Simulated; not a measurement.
Ionisation ladder of promethium, from Pm to Pm21+. Each ion is in the ground configuration listed by NIST, and IE = E(next ion) - E(this ion). Calculated with a radial shooting solver on a logarithmic mesh with Libxc functionals: scalar-relativistic Kohn-Sham, LDA (Slater exchange, VWN5 correlation), spin-polarised, spherical densities, finite nucleus; open shells are filled with parallel spins first (spin-orbit coupling, left out, can overturn this in heavy ions); Fermi nuclear charge, rms radius 4.962 fm.

species          configuration  E (hartree)  IE, Delta-SCF (eV)  -e(HOMO) (eV)     HOMO  IE, NIST (eV)       kind  error (eV)
Pm                [Xe] 4f5 6s2  -10013.0942               5.721          3.310    4f up          5.582       exp.      +0.139
Pm+               [Xe] 4f5 6s1  -10012.8840              11.402          8.901    6s up          10.94  semi-emp.      +0.464
Pm2+                  [Xe] 4f5  -10012.4650              24.627         16.540    4f up           22.4  semi-emp.      +2.187
Pm3+                  [Xe] 4f4  -10011.5600              42.539         33.119    4f up           41.2  semi-emp.      +1.369
Pm4+                  [Xe] 4f3  -10009.9967              70.076         52.249    4f up              -                      -
Pm5+     [Kr] 4d10 4f3 5s2 5p5  -10007.4214              83.713         68.152    4f up             85     theory      -1.287
Pm6+     [Kr] 4d10 4f3 5s2 5p4  -10004.3450              97.606         84.765    4f up            101     theory      -3.394
Pm7+     [Kr] 4d10 4f3 5s2 5p3  -10000.7581              116.58         102.04    4f up            116     theory        +0.6
Pm8+     [Kr] 4d10 4f3 5s2 5p2   -9996.4739              131.81         119.68    4f up            138     theory        -6.2
Pm9+     [Kr] 4d10 4f3 5s2 5p1   -9991.6299              147.23         137.87    4f up            155     theory        -7.8
Pm10+        [Kr] 4d10 4f3 5s2   -9986.2191              169.82         156.57    4f up            174     theory        -4.2
Pm11+        [Kr] 4d10 4f2 5s2   -9979.9785              197.24         183.26    4f up            202     theory        -4.8
Pm12+        [Kr] 4d10 4f1 5s2   -9972.7301              226.08         211.41    4f up            229     theory        -2.9
Pm13+            [Kr] 4d10 5s2   -9964.4218              252.85         244.00       5s            248     theory        +4.8
Pm14+            [Kr] 4d10 5s1   -9955.1298              272.90         263.98    5s up            269     theory        +3.9
Pm15+                [Kr] 4d10   -9945.1010              432.90         416.49       4d            430     theory        +2.9
Pm16+                 [Kr] 4d9   -9929.1922              466.45         449.75  4d down            462     theory        +4.5
Pm17+                 [Kr] 4d8   -9912.0504              500.58         483.61  4d down            497     theory        +3.6
Pm18+                 [Kr] 4d7   -9893.6544              535.24         518.02  4d down            534     theory        +1.2
Pm19+                 [Kr] 4d6   -9873.9846              570.39         552.94  4d down            569     theory        +1.4
Pm20+                 [Kr] 4d5   -9853.0233              614.99         596.86    4d up            609     theory        +6.0
Pm21+                 [Kr] 4d4   -9830.4230              652.05         633.66    4d up            651     theory        +1.1

Reference values: NIST Atomic Spectra Database (exp. = measured, semi-emp. = semi-empirical, theory = theoretical value adopted there). Errors are taken from the NIST values before rounding. The ionisation energy per charge of the ion left behind rises most, in proportion, at Pm15+ ([Kr] 4d10), from 18.193 to 27.056 eV. Against the entries that are not theoretical the mean signed error is +5.0 % and the largest +9.7 %. Open shells are spherical and high-spin; term and fine-structure splittings are not resolved. Spin-orbit splitting is averaged out at the scalar-relativistic level. No tabulated value is given for the 4+ ions of Nd, Pm and Eu to Yb, where it belongs to another shell than the one emptied here.

Time and hardware: 23 timed runs behind this took 0.22 to 0.32 s of wall time each (median 0.27 s), on one thread (processor not recorded).
